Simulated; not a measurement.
Ac+, 88 electrons, occupied as [Xe] 4f14 5d10 6s1 6p6 7s2 7p1 (not the ground configuration). Method: Dirac Kohn-Sham, PBE, spin-unpolarised, spherical densities, point nucleus; open shells fill j = l - 1/2 first; computed with a radial shooting solver on a logarithmic mesh with Libxc functionals.

Normalised radial functions P(r) = r R(r) (large component), r in bohr:

r,6p3/2
0.001266,0.0016
0.001757,0.0030
0.002419,0.0053
0.003358,0.0094
0.004625,0.0162
0.00642,0.0278
0.008842,0.0454
0.01227,0.0717
0.0169,0.1046
0.02328,0.1381
0.03231,0.1548
0.0445,0.1248
0.06177,0.0214
0.08507,-0.1272
0.1181,-0.2139
0.1626,-0.0950
0.2258,0.1890
0.3109,0.2917
0.4316,-0.0285
0.5944,-0.4205
0.8251,-0.2985
1.136,0.3224
1.577,0.8159
2.172,0.7505
3.015,0.3742
4.153,0.1069
5.765,0.0141
7.939,0.0008
11.02,0.0000
15.18,0.0000

6p3/2: eigenvalue -29.498 eV, 4 radial nodes at r = 0.0649, 0.183, 0.423, 0.976 bohr, <r> = 1.96 bohr, 90 % of the charge inside 2.81 bohr.

Cost: the run behind this took 0.31 s on one thread (processor not recorded).
